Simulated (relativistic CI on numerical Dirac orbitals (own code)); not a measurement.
## Mt³⁸⁺: q coefficients and field-shift factors

These numbers are calculated, not measured: Dirac-Coulomb-Breit CI, separate exchange-only KLI orbitals for each configuration, derivatives by finite differences, unscaled Slater integrals, QED left out (own radial code, finite nucleus).

Configuration list (outside the closed core [Kr] 4d10 4f14): 5s2.5p6.5d3, 5s2.5p6.5d2.5f, 5s2.5p5.5d4, 5s2.5p6.5d.5f2, 5s2.5p6.5d2.6s, 5s.5p6.5d4, 5s2.5p6.5d.5f.6s, 5s2.5p6.5d2.6p. Levels of other configurations are missing.

With x = (α/α₀)² − 1 an excitation energy changes as ω = ω₀ + qx; K = 2q/ω₀ is the relative enhancement. Terms are leading LS components, so labels can repeat. The field-shift factor is F = δν/δ⟨r²⟩ for the transition from the lowest level.

Lowest level 5s2.5p6.5d3 2D_3/2.

```csv
Level,ω₀ (cm⁻¹),q (cm⁻¹),K,F (GHz/fm²)
5s2.5p6.5d3 4F_5/2,251583,279700,2.22,84.5
5s2.5p6.5d3 4P_3/2,265101,277900,2.1,84.3
5s2.5p6.5d3 4P_1/2,279454,278700,1.99,84.5
5s2.5p6.5d3 2G_7/2,281194,281200,2,86
5s2.5p6.5d3 2H_9/2,281942,278100,1.97,87.8
5s2.5p6.5d3 2D_5/2,341233,285300,1.67,88.6
5s2.5p6.5d3 4F_7/2,526374,557900,2.12,171
5s2.5p6.5d3 4F_9/2,541700,559800,2.07,174
5s2.5p6.5d3 4P_3/2,548967,559400,2.04,169
5s2.5p6.5d3 2P_1/2,557079,559200,2.01,174
5s2.5p6.5d3 4P_5/2,558969,557000,1.99,165
5s2.5p6.5d3 2H_11/2,568433,558400,1.96,177
5s2.5p6.5d3 2F_5/2,585533,562800,1.92,170
5s2.5p6.5d3 2F_7/2,586893,558000,1.9,172
5s2.5p6.5d3 2D_3/2,636129,561700,1.77,179
5s2.5p6.5d3 2G_9/2,815030,839700,2.06,259
5s2.5p6.5d3 2P_3/2,845545,838400,1.98,259
5s2.5p6.5d3 2D_5/2,871273,836400,1.92,262
5s2.5p5.5d4 4P°_3/2,1262451,92770,0.147,197
5s2.5p5.5d4 4D°_5/2,1490118,372200,0.499,282
5s2.5p5.5d4 4P°_1/2,1515184,372500,0.492,275
5s2.5p5.5d4 4D°_7/2,1518905,373300,0.491,284
5s2.5p5.5d4 2D°_3/2,1520221,368200,0.484,282
```

At this charge energies of transitions that change n are usually good to better than 1 %, and those within a shell (Δn = 0) to a few per cent. Terms inside the open d or f shell come out 10 to 20 % too wide with unscaled integrals.
